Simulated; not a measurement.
Fm86+, configuration [Ne] 3s2 3p2 (the NIST ground configuration).

All-electron calculation, Dirac Kohn-Sham, BLYP, spin-unpolarised, spherical densities, finite nucleus; open shells fill j = l - 1/2 first; Fermi nuclear charge, rms radius 5.89 fm (estimated from 0.836 A^(1/3) + 0.57 fm). Program: a radial shooting solver on a logarithmic mesh with Libxc functionals.

Energy parts (hartree):
| part | energy |
|---|---|
| total | -24329.3112 |
| kinetic | 33789.0916 |
| electron-nucleus | -59583.5165 |
| Hartree | 1712.0352 |
| exchange-correlation | -246.9215 |

Orbitals (lengths in bohr, moments of r in powers of bohr; r(90%) holds 90 % of the orbital's charge):
| orbital | occ. | eigenvalue (hartree) | <r^4> | r(90%) |
|---|---|---|---|---|
| 1s1/2 | 2 | -5546.693 | 1.239e-07 | 0.0224 |
| 2s1/2 | 2 | -1317.365 | 0.00001532 | 0.0780 |
| 2p1/2 | 2 | -1290.006 | 8.420e-06 | 0.0669 |
| 2p3/2 | 4 | -1070.363 | 0.00001818 | 0.0814 |
| 3s1/2 | 2 | -529.7725 | 0.0004316 | 0.179 |
| 3p1/2 | 2 | -519.7487 | 0.0003460 | 0.170 |
| 3p3/2 | 0 | -459.3856 | 0.0005711 | 0.192 |
| 3d3/2 | 0 | -447.4399 | 0.0003190 | 0.167 |
| 3d5/2 | 0 | -434.8665 | 0.0003667 | 0.173 |
| 4s1/2 | 0 | -281.5462 | 0.005100 | 0.329 |

The highest occupied level is 3p1/2 at -14143.1 eV. The density falls to 0.001 e/bohr^3 at r = 0.38 bohr.

Run time: the run behind this needed 0.05 s of wall time on one thread (processor not recorded).
